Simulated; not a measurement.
Nudged elastic band run: ClFH5NO2Ti

Input file:

```yaml
crystal:
  periodic: [false, false, false]
  atoms:
    - { symbol: Ti, position_ang: [-0.001231, 0.118789, 0.072189] }
    - { symbol: Cl, position_ang: [-0.169042, -0.048945, 2.423446] }
    - { symbol: "N", position_ang: [1.71918, -0.032091, -0.65129] }
    - { symbol: H, position_ang: [2.105569, -0.857758, -1.118761] }
    - { symbol: H, position_ang: [2.330738, 0.784348, -0.759182] }
    - { symbol: O, position_ang: [-0.994581, 1.410786, -0.706084] }
    - { symbol: H, position_ang: [-1.838966, 1.188372, -1.14054] }
    - { symbol: O, position_ang: [-0.748654, -1.430939, -0.342603] }
    - { symbol: H, position_ang: [-1.083238, -2.22387, 0.109843] }
    - { symbol: F, position_ang: [1.062144, 2.038668, 1.055747] }
    - { symbol: H, position_ang: [0.803582, 1.584041, 1.874836] }
basis:
  gaussian: { orbitals: def2-SVP }
hamiltonian:
  xc: pbe
neb:
  order_check: false
  images: 9
  f_tol: 0.03
  max_iterations: 60
  final_atoms:
    - { symbol: Ti, position_ang: [0.24803892, 0.47347348, -0.33374729] }
    - { symbol: Cl, position_ang: [-0.5021003, -0.454708, 3.33924783] }
    - { symbol: "N", position_ang: [1.83652665, 0.09772496, -1.25426019] }
    - { symbol: H, position_ang: [2.40932185, -0.74316801, -1.12361905] }
    - { symbol: H, position_ang: [2.21840571, 0.67693656, -2.00999312] }
    - { symbol: O, position_ang: [-0.78452653, 1.51351518, -1.36976176] }
    - { symbol: H, position_ang: [-1.71487578, 1.42575204, -1.64031245] }
    - { symbol: O, position_ang: [-0.49412986, -1.04393625, 0.22058893] }
    - { symbol: H, position_ang: [-0.68998678, -1.24731209, 1.1675171] }
    - { symbol: F, position_ang: [0.60305666, 1.34313303, 1.24025624] }
    - { symbol: H, position_ang: [0.05577045, 0.48999009, 2.58168477] }
  initial_path:
    images:
      - { positions_ang: [[-0.001231, 0.118789, 0.072189], [-0.169042, -0.048945, 2.423446], [1.71918, -0.032091, -0.65129], [2.105569, -0.857758, -1.118761], [2.330738, 0.784348, -0.759182], [-0.994581, 1.410786, -0.706084], [-1.838966, 1.188372, -1.14054], [-0.748654, -1.430939, -0.342603], [-1.083238, -2.22387, 0.109843], [1.062144, 2.038668, 1.055747], [0.803582, 1.584041, 1.874836]] }
      - { positions_ang: [[-0.00043949, 0.09403857, 0.05877868], [-0.13051184, -0.03333984, 2.48372564], [1.76330556, -0.02291725, -0.66024086], [2.17436689, -0.86606897, -1.06885841], [2.34991404, 0.81478045, -0.78405579], [-0.98137593, 1.43677585, -0.69417307], [-1.84810688, 1.20946165, -1.08411628], [-0.77575803, -1.46317304, -0.39561334], [-1.13184821, -2.18998711, 0.12267652], [1.00571077, 2.00518364, 0.9740689], [0.76024412, 1.54664705, 1.865409]] }
      - { positions_ang: [[0.00035203, 0.06928814, 0.04536836], [-0.09198168, -0.01773467, 2.54400527], [1.80743113, -0.01374349, -0.66919171], [2.24316477, -0.87437994, -1.01895583], [2.36909007, 0.84521289, -0.80892958], [-0.96817087, 1.46276571, -0.68226214], [-1.85724775, 1.23055129, -1.02769255], [-0.80286207, -1.49540709, -0.44862368], [-1.18045842, -2.15610422, 0.13551005], [0.94927754, 1.97169928, 0.89239081], [0.71690624, 1.5092531, 1.85598199]] }
      - { positions_ang: [[0.00114354, 0.04453771, 0.03195804], [-0.05345153, -0.00212951, 2.60428491], [1.85155669, -0.00456974, -0.67814257], [2.31196266, -0.88269091, -0.96905324], [2.38826611, 0.87564534, -0.83380337], [-0.9549658, 1.48875556, -0.6703512], [-1.86638863, 1.25164094, -0.97126883], [-0.8299661, -1.52764113, -0.50163401], [-1.22906863, -2.12222133, 0.14834357], [0.89284431, 1.93821491, 0.81071271], [0.67356837, 1.47185915, 1.84655499]] }
      - { positions_ang: [[0.00193506, 0.01978728, 0.01854772], [-0.01492137, 0.01347565, 2.66456454], [1.89568226, 0.00460402, -0.68709342], [2.38076055, -0.89100188, -0.91915065], [2.40744215, 0.90607779, -0.85867716], [-0.94176074, 1.51474542, -0.65844027], [-1.87552951, 1.27273059, -0.91484511], [-0.85707014, -1.55987518, -0.55464435], [-1.27767883, -2.08833844, 0.1611771], [0.83641108, 1.90473055, 0.72903461], [0.63023049, 1.4344652, 1.83712799]] }
      - { positions_ang: [[0.00272657, -0.00496315, 0.0051374], [0.02360879, 0.02908081, 2.72484418], [1.93980782, 0.01377777, -0.69604428], [2.44955844, -0.89931285, -0.86924806], [2.42661819, 0.93651024, -0.88355094], [-0.92855567, 1.54073527, -0.64652934], [-1.88467038, 1.29382023, -0.85842139], [-0.88417417, -1.59210922, -0.60765469], [-1.32628904, -2.05445555, 0.17401062], [0.77997785, 1.87124619, 0.64735652], [0.58689261, 1.39707125, 1.82770098]] }
      - { positions_ang: [[0.05178904, 0.09072418, -0.06263954], [-0.08153303, -0.06767695, 2.84772491], [1.91915159, 0.03056721, -0.80768746], [2.44151112, -0.86808388, -0.92012226], [2.38497569, 0.8845955, -1.10883938], [-0.89974984, 1.53529125, -0.79117582], [-1.85071146, 1.32020659, -1.0147996], [-0.80616531, -1.48247463, -0.44200597], [-1.19902859, -1.89302685, 0.37271191], [0.74459362, 1.76562356, 0.76593646], [0.48066818, 1.21565502, 1.97849774]] }
      - { positions_ang: [[0.10085151, 0.1864115, -0.13041647], [-0.18667485, -0.16443471, 2.97060564], [1.89849535, 0.04735665, -0.91933065], [2.4334638, -0.83685492, -0.97099646], [2.3433332, 0.83268077, -1.33412782], [-0.87094401, 1.52984723, -0.93582231], [-1.81675254, 1.34659295, -1.17117781], [-0.72815645, -1.37284003, -0.27635724], [-1.07176814, -1.73159816, 0.57141321], [0.70920938, 1.66000093, 0.88451641], [0.37444375, 1.03423879, 2.1292945]] }
      - { positions_ang: [[0.14991398, 0.28209883, -0.19819341], [-0.29181666, -0.26119247, 3.09348637], [1.87783912, 0.06414609, -1.03097383], [2.42541649, -0.80562595, -1.02187065], [2.3016907, 0.78076603, -1.55941625], [-0.84213818, 1.52440321, -1.08046879], [-1.78279362, 1.37297932, -1.32755603], [-0.65014759, -1.26320544, -0.11070852], [-0.94450768, -1.57016947, 0.77011451], [0.67382514, 1.5543783, 1.00309635], [0.26821932, 0.85282256, 2.28009125]] }
      - { positions_ang: [[0.19897645, 0.37778615, -0.26597035], [-0.39695848, -0.35795024, 3.2163671], [1.85718288, 0.08093552, -1.14261701], [2.41736917, -0.77439698, -1.07274485], [2.2600482, 0.72885129, -1.78470469], [-0.81333236, 1.51895919, -1.22511527], [-1.7488347, 1.39936568, -1.48393424], [-0.57213872, -1.15357084, 0.05494021], [-0.81724723, -1.40874078, 0.9688158], [0.6384409, 1.44875566, 1.1216763], [0.16199488, 0.67140633, 2.43088801]] }
      - { positions_ang: [[0.24803892, 0.47347348, -0.33374729], [-0.5021003, -0.454708, 3.33924783], [1.83652665, 0.09772496, -1.25426019], [2.40932185, -0.74316801, -1.12361905], [2.21840571, 0.67693656, -2.00999312], [-0.78452653, 1.51351518, -1.36976176], [-1.71487578, 1.42575204, -1.64031245], [-0.49412986, -1.04393625, 0.22058893], [-0.68998678, -1.24731209, 1.1675171], [0.60305666, 1.34313303, 1.24025624], [0.05577045, 0.48999009, 2.58168477]] }
```

Command:

```bash
$ dft run input.yaml --threads 4 --pin off --max-ram 5120MiB --backend cpu --events-out ev --progress --plain --runs-dir out
```

Output, in part (warnings, iteration lines, the closing report on the highest movable image, with atoms numbered from 0):

```
NEB end point (image 0): max|allowed force component| = 1.440e-2 eV/Å (the criterion of neb.relax_end_points is 1.000e-2)
NEB end point (image 10): max|allowed force component| = 3.013e-2 eV/Å (the criterion of neb.relax_end_points is 1.000e-2)
NEB iter   1: max|band force component| = 3.866e0 eV/Å  barrier→ = 2.3624 eV  barrier← = 2.6331 eV  Δτ_max = 0.2000 Å  (530 SCF iters)
NEB iter   2: max|band force component| = 2.565e0 eV/Å  barrier→ = 0.9034 eV  barrier← = 1.1741 eV  Δτ_max = 0.2000 Å  (340 SCF iters)
NEB iter   3: max|band force component| = 2.019e0 eV/Å  barrier→ = 0.4797 eV  barrier← = 0.7504 eV  Δτ_max = 0.1992 Å  (331 SCF iters)
NEB iter   4: max|band force component| = 1.397e0 eV/Å  barrier→ = 0.3143 eV  barrier← = 0.5850 eV  Δτ_max = 0.1994 Å  (315 SCF iters)
NEB iter   5: max|band force component| = 9.088e-1 eV/Å  barrier→ = 0.2596 eV  barrier← = 0.5303 eV  Δτ_max = 0.1995 Å  (307 SCF iters)
NEB iter   6: max|band force component| = 8.452e-1 eV/Å  barrier→ = 0.2123 eV  barrier← = 0.4830 eV  Δτ_max = 0.1988 Å  (304 SCF iters)
NEB iter   7: max|band force component| = 6.575e-1 eV/Å  barrier→ = 0.2275 eV  barrier← = 0.4982 eV  Δτ_max = 0.1995 Å  (307 SCF iters)
NEB iter   8: max|band force component| = 5.540e-1 eV/Å  barrier→ = 0.2705 eV  barrier← = 0.5412 eV  Δτ_max = 0.1947 Å  (313 SCF iters)
NEB iter   9: max|band force component| = 5.001e-1 eV/Å  barrier→ = 0.2416 eV  barrier← = 0.5122 eV  Δτ_max = 0.1982 Å  (299 SCF iters)
NEB iter  10: max|band force component| = 5.234e-1 eV/Å  barrier→ = 0.2973 eV  barrier← = 0.5680 eV  Δτ_max = 0.1019 Å  (319 SCF iters)
NEB iter  11: max|band force component| = 5.231e-1 eV/Å  barrier→ = 0.2390 eV  barrier← = 0.5097 eV  Δτ_max = 0.1006 Å  (316 SCF iters)
NEB iter  12: max|band force component| = 5.536e-1 eV/Å  barrier→ = 0.2022 eV  barrier← = 0.4729 eV  Δτ_max = 0.1002 Å  (307 SCF iters)
NEB iter  13: max|band force component| = 5.271e-1 eV/Å  barrier→ = 0.1961 eV  barrier← = 0.4668 eV  Δτ_max = 0.0997 Å  (296 SCF iters)
NEB iter  14: max|band force component| = 4.753e-1 eV/Å  barrier→ = 0.1714 eV  barrier← = 0.4420 eV  CI = image 3  Δτ_max = 0.1005 Å  (301 SCF iters)
NEB iter  15: max|band force component| = 3.684e-1 eV/Å  barrier→ = 0.1930 eV  barrier← = 0.4636 eV  CI = image 3  Δτ_max = 0.1001 Å  (294 SCF iters)
NEB iter  16: max|band force component| = 2.117e-1 eV/Å  barrier→ = 0.1821 eV  barrier← = 0.4528 eV  CI = image 3  Δτ_max = 0.1004 Å  (290 SCF iters)
NEB iter  17: max|band force component| = 1.089e-1 eV/Å  barrier→ = 0.1765 eV  barrier← = 0.4472 eV  CI = image 3  Δτ_max = 0.1004 Å  (294 SCF iters)
NEB iter  18: max|band force component| = 1.566e-1 eV/Å  barrier→ = 0.1724 eV  barrier← = 0.4431 eV  CI = image 3  Δτ_max = 0.0503 Å  (295 SCF iters)
NEB iter  19: max|band force component| = 1.599e-1 eV/Å  barrier→ = 0.1710 eV  barrier← = 0.4416 eV  CI = image 3  Δτ_max = 0.0251 Å  (297 SCF iters)
NEB iter  20: max|band force component| = 6.055e-2 eV/Å  barrier→ = 0.1703 eV  barrier← = 0.4410 eV  CI = image 3  Δτ_max = 0.0499 Å  (290 SCF iters)
NEB iter  21: max|band force component| = 6.271e-2 eV/Å  barrier→ = 0.1700 eV  barrier← = 0.4407 eV  CI = image 3  Δτ_max = 0.0250 Å  (301 SCF iters)
NEB iter  22: max|band force component| = 4.564e-2 eV/Å  barrier→ = 0.1698 eV  barrier← = 0.4405 eV  CI = image 3  Δτ_max = 0.0250 Å  (305 SCF iters)
NEB iter  23: max|band force component| = 3.367e-2 eV/Å  barrier→ = 0.1697 eV  barrier← = 0.4404 eV  CI = image 3  Δτ_max = 0.0251 Å  (301 SCF iters)
NEB iter  24: max|band force component| = 3.704e-2 eV/Å  barrier→ = 0.1695 eV  barrier← = 0.4402 eV  CI = image 3  Δτ_max = 0.0125 Å  (281 SCF iters)
NEB iter  25: max|band force component| = 2.463e-2 eV/Å  barrier→ = 0.1694 eV  barrier← = 0.4401 eV  CI = image 3  Δτ_max = 0.0125 Å  (293 SCF iters)
NEB iter  26: max|band force component| = 2.790e-2 eV/Å  barrier→ = 0.1692 eV  barrier← = 0.4399 eV  CI = image 3  Δτ_max = 0.0000 Å  (330 SCF iters)
Total energy: -43993.39136376 eV, -1616.7273128263 hartree
Atom 0 at     0.079233     0.386380     0.011833 Å, force     0.004484     0.001150    -0.003211 eV/Å
Atom 1 at     0.147860    -0.369690     2.692261 Å, force     0.007131    -0.002863     0.003006 eV/Å
Atom 2 at     1.712556     0.051110    -0.825586 Å, force    -0.003533    -0.002839     0.001564 eV/Å
Atom 3 at     2.052103    -0.881021    -1.083704 Å, force     0.001459    -0.000812     0.000644 eV/Å
Atom 4 at     2.282276     0.783047    -1.264704 Å, force     0.000010     0.000306    -0.001450 eV/Å
Atom 5 at    -0.861522     1.496993    -1.043175 Å, force     0.002118    -0.006735    -0.000189 eV/Å
Atom 6 at    -1.536133     1.188309    -1.675300 Å, force     0.000281     0.004954    -0.000309 eV/Å
Atom 7 at    -0.766554    -1.184477    -0.115491 Å, force    -0.003567     0.001153    -0.007101 eV/Å
Atom 8 at    -0.980181    -1.758322     0.643286 Å, force     0.000458     0.002219     0.004004 eV/Å
Atom 9 at     0.580876     1.815694     1.287591 Å, force    -0.006284    -0.000319     0.003996 eV/Å
Atom 10 at     0.474988     1.003378     2.190590 Å, force    -0.002558     0.003787    -0.000953 eV/Å
Dipole moment:    -0.006992    -0.279860    -0.508225 e Å
```

The forces met the threshold. The band force fell under the threshold earlier too, but the program's further tests of the path sent the band on. A vibrational analysis at the climbing image gives one clearly imaginary mode, 189i cm⁻¹, and a faint second one (12i cm⁻¹) that may be numerical noise or a soft torsion: probably a first-order saddle point. The orbitals stay closed-shell, which can raise the energy where a bond breaks towards radicals; this wasn't checked here.

Final band (atoms are numbered from 1 in the order of the input):

| image | path coordinate (Å) | energy (eV) | Ti1–Cl2 (Å) | F10–H11 (Å) | Cl2–H11 (Å) |
| --- | --- | --- | --- | --- | --- |
| 0 | 0.00 | 0.000 | 2.36 | 0.97 | 1.98 |
| 1 | 0.58 | 0.020 | 2.41 | 0.98 | 1.91 |
| 2 | 1.16 | 0.073 | 2.51 | 1.02 | 1.78 |
| 3 | 1.75 | 0.169 | 2.79 | 1.22 | 1.50 |
| 4 | 2.14 | 0.088 | 3.08 | 1.46 | 1.37 |
| 5 | 2.53 | -0.048 | 3.39 | 1.59 | 1.34 |
| 6 | 2.92 | -0.161 | 3.62 | 1.65 | 1.33 |
| 7 | 3.31 | -0.233 | 3.75 | 1.68 | 1.33 |
| 8 | 3.70 | -0.262 | 3.82 | 1.69 | 1.33 |
| 9 | 4.10 | -0.269 | 3.86 | 1.69 | 1.33 |
| 10 | 4.49 | -0.271 | 3.86 | 1.68 | 1.33 |

The run took 7.6 min on 4 threads of Arm Neoverse V1 (shared host), peak memory 0.21 GiB.
